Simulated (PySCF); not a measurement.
**Core-level binding energies of `[SiH3]O[SiH2]C[SiH]1NCCN1`**

Compound: C3H14N2OSi3.
Cartesian coordinates in Å at the PBE0-D3(BJ)/def2-SVP level; atoms count from 1:
```
atom  x, y, z in Å
Si1    2.218   -1.398   -0.601
O2     2.613    0.214   -0.581
Si3    2.215    1.675    0.092
C4     0.660    1.522    1.126
Si5   -0.843    1.099    0.096
N6    -2.022    0.128    0.918
C7    -2.579   -0.874    0.025
C8    -1.431   -1.289   -0.904
N9    -0.578   -0.127   -1.119
H10    3.488   -2.159   -0.390
H11    1.659   -1.809   -1.921
H12    1.281   -1.759    0.504
H13    1.996    2.659   -1.013
H14    3.363    2.149    0.923
H15    0.811    0.734    1.883
H16    0.498    2.477    1.656
H17   -1.322    2.386   -0.515
H18   -2.621    0.442    1.671
H19   -3.431   -0.490   -0.575
H20   -2.949   -1.749    0.587
H21   -0.857   -2.109   -0.430
H22   -1.824   -1.680   -1.855
H23   -0.336    0.079   -2.078
```

The calculation used delta-SCF UKS SCAN, pcX-2 on the ionised atom, pcseg-1 elsewhere, spin-free X2C (PySCF). Vertical ΔSCF values, vacuum level as zero.

Question: Give the core binding energies atom by atom.

Answer: 
```tsv
atom(s)	environment	level	binding energy (eV)	2p1/2 (eV)	above the level's lowest (eV)	count
Si1	oxygen-bound silicon	Si 2p3/2	107.03	107.65	+0.44	1
Si1	oxygen-bound silicon	Si 1s	1846.97	–	+0.41	1
O2	siloxane oxygen	O 1s	537.36	–	0.00	1
Si3	oxygen-bound silicon	Si 2p3/2	106.96	107.59	+0.37	1
Si3	oxygen-bound silicon	Si 1s	1846.92	–	+0.36	1
C4	sp3 carbon bound to silicon	C 1s	289.51	–	0.00	1
Si5	SiH silicon	Si 2p3/2	106.59	107.22	0.00	1
Si5	SiH silicon	Si 1s	1846.56	–	0.00	1
N6/N9	silicon-bound nitrogen	N 1s	404.13	–	0.00	2
C7/C8	sp3 carbon bound to nitrogen	C 1s	291.40	–	+1.89	2
```

Lowest listed C 1s: C4, bonded to 2 H and 2 Si. Highest, 1.89 eV above it: C7/C8, bonded to N, C and 2 H.

The listed Si 1s values span 0.41 eV, from Si5 (bonded to 2 N, C and H) to Si1 (bonded to O and 3 H). The widest gap between neighbouring values is 0.36 eV, between 1846.56 and 1846.92 eV. Summing the Pauling electronegativity differences to the bonded atoms, each weighted by its formal bond order, gives +3.23 for the lowest site and +2.44 for the highest; the largest sum, +3.23, belongs to Si5, 0.41 eV below the top. The smallest sum, +2.44, belongs to Si1, 0.41 eV above the lowest.

Lowest listed Si 2p3/2: Si5, bonded to 2 N, C and H. Highest, 0.44 eV above it: Si1, bonded to O and 3 H. Summing the Pauling electronegativity differences to the bonded atoms, each weighted by its formal bond order, gives +3.23 for the lowest site and +2.44 for the highest; the largest sum, +3.23, belongs to Si5, 0.44 eV below the top. The smallest sum, +2.44, belongs to Si1, 0.44 eV above the lowest.

Question: Which photon energy gives electrons from Si 2p3/2 of Si5 a kinetic energy of 50 eV, and what is their de Broglie wavelength?

Answer: hν = 106.59 + 50 = 156.59 eV, recoil neglected; λ = 12.264 Å/√(E/eV) = 1.73 Å.

Question: What is the longest wavelength that can ionise Si 2p3/2 of Si5 vertically?

Answer: λ = hc/E = 12398.42 eV Å / 106.59 eV = 116.319 Å.

Topologically equivalent atoms share the value of their first member; where this conformer doesn't relate them by symmetry, their own values could differ. Spin–orbit and ligand-field terms were added within each 2p shell after the spin-free SCF. 2p1/2 minus 2p3/2 (ligand field included): Si 0.63 eV. One conformer (not necessarily the lowest) at the PBE0-D3(BJ)/def2-SVP geometry, without solvent, vibrations or thermal averaging.

Run time: the PySCF run behind this (23 atoms in its input) took 3.1 min of wall time on one thread (processor not recorded).
